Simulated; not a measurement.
The numbers below are computed, except where a source is named.
All-electron atom: Md98+ in [He] 2s1.

Level of theory: Dirac Kohn-Sham, BLYP, spin-unpolarised, spherical densities, finite nucleus; Fermi nuclear charge, rms radius 5.89 fm (estimated from 0.836 A^(1/3) + 0.57 fm) (a radial shooting solver on a logarithmic mesh with Libxc functionals).

Energy parts (hartree):
total: -13587.1934
kinetic: 19924.7507
electron-nucleus: -33646.4432
Hartree: 232.5959
exchange-correlation: -98.0968

Orbitals (lengths in bohr, moments of r in powers of bohr; <r^-3> diverges for s and p1/2; r(max) is where P^2 peaks):
orbital  occ.  eigenvalue (hartree)       <r^4>    r(max)      <r^2>  <r^-3>
1s1/2       2             -5929.095   1.146e-07  0.006761  0.0001970       -
2s1/2       1             -1522.120  0.00001277   0.04083   0.002669       -

The highest occupied level is 2s1/2 at -41419 eV. Summed over all electrons, <r^2> = 0.003063 bohr^2, which gives a Langevin (diamagnetic) susceptibility term of -0.00243 x 10^-6 cm^3/mol.

Time and hardware: the calculation behind this took 0.02 s of wall time on one thread (processor not recorded).
